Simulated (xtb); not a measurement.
CH3Se2, charge -1, singlet, geometry from GFN2-xTB (a state made from the parent by changing its charge).

Input for xtb:
```
$ xtb mol.xyz --gfn 1 --chrg -1 --alpb acetone --json

# file mol.xyz
6

C     -2.10139081    -0.41470336     0.07274637
Se    -0.57385722     0.81486359    -0.08153348
Se     1.15377008    -0.68584014     0.05986510
H     -2.03402673    -0.93766532     1.02503713
H     -3.01751918     0.17020105     0.02080586
H     -2.05714656    -1.13111290    -0.74559625
```

**Question.** Estimate the total energy that GFN1-xTB with ALPB(acetone) in xtb returns for this input.

**Answer.** -10.6566 Eh

**Question.** Give the HOMO-LUMO gap at the level GFN1-xTB with ALPB(acetone).

**Answer.** 2.75 eV
